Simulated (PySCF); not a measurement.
Two species compared at the same levels of theory.

First species: Cu(IH)(SH), C3H5CuN2S (singlet state).
Structure used (PBE0-D3(BJ)/def2-SVP), in Å, numbered top down from 1:
```
atom  x, y, z in Å
Cu1    0.108    0.029   -2.141
C2     0.109    0.027   -0.239
N3    -0.271    1.018    0.600
C4    -0.141    0.675    1.928
C5     0.345   -0.594    1.938
N6     0.485   -0.953    0.615
H7    -0.611    1.907    0.259
H8    -0.393    1.345    2.744
H9     0.596   -1.253    2.763
H10    0.830   -1.846    0.288
S11    0.138    0.073   -4.301
H12   -1.080   -0.510   -4.403
```

Second species: N-methylacrylamide, C4H7NO.
Bonds: C1–C2 (double), C2–C3, C3–O4 (double), C3–N5, N5–C6. Hydrogens: H7, H8 on C1; H9 on C2; H10 on N5; H11, H12, H13 on C6.

Levels: CAM-B3LYP/def2-SVPD for HOMO energy, LUMO energy, HOMO–LUMO gap and static isotropic polarisability; TDDFT CAM-B3LYP/def2-SVPD for lowest singlet excitation; TDA CAM-B3LYP/def2-SVPD for lowest triplet excitation (Tamm–Dancoff); ΔSCF CAM-B3LYP/def2-SVPD for vertical ionisation energy. Geometries: PBE0-D3(BJ)/def2-SVP. Each structure is a single optimised conformer of the isolated species, non-relativistic unless stated; the electronic structure was computed with PySCF and density fitting.

Dipoles, sizes and rotational constants follow the conformer. The torsions of the flexible species, by atom-mapped SMILES:
- `[CH2:1]=[CH:2][C:3](=[O:4])[NH:5][CH3:6]`: C1–C2–C3–O4 0°, C2–C3–N5–C6 180°

Values for the first species:

| Item | Value |
| --- | --- |
| HOMO energy | -6.51 eV |
| LUMO energy | 0.33 eV |
| HOMO–LUMO gap | 6.84 eV |
| Lowest singlet excitation | 4.07 eV |
| Lowest triplet excitation (Tamm–Dancoff) | 4.02 eV |
| Static isotropic polarisability | 98.0 au |
| Vertical ionisation energy | 7.34 eV |

Estimate the same properties for the second species, and the change in each.

```
                                property     first    second  second less first
                             HOMO energy  -6.51 eV  -8.86 eV           -2.35 eV
                             LUMO energy   0.33 eV   0.07 eV           -0.26 eV
                           HOMO–LUMO gap   6.84 eV   8.93 eV           +2.09 eV
               lowest singlet excitation   4.07 eV   4.90 eV           +0.83 eV
lowest triplet excitation (Tamm–Dancoff)   4.02 eV   3.93 eV           -0.09 eV
         static isotropic polarisability   98.0 au   62.7 au           -35.3 au
              vertical ionisation energy   7.34 eV   9.64 eV           +2.30 eV
```

On the first: The 15 singlets span 4.07 to 6.00 eV, and their oscillator strengths add up to 0.62. The polarisability is 14.52 Å³ as a volume (1 au = 0.148185 Å³), or 1.20 au for each of the 82 electrons.

On the second: The principal polarisabilities are 42.8, 59.0 and 86.5 au; their mean is the isotropic value. The ΔSCF ionisation energy exceeds −ε(HOMO) by 0.78 eV with CAM-B3LYP.

Cost: of two timed runs behind this (TDDFT CAM-B3LYP/def2-SVPD; inputs of 12 to 13 atoms), the shorter took 2.3 min of wall time and the longer 5.7 min, on one thread of Arm Neoverse V1 or Intel Xeon at 2.5 GHz. The hosts were shared with other jobs, which can slow a run.
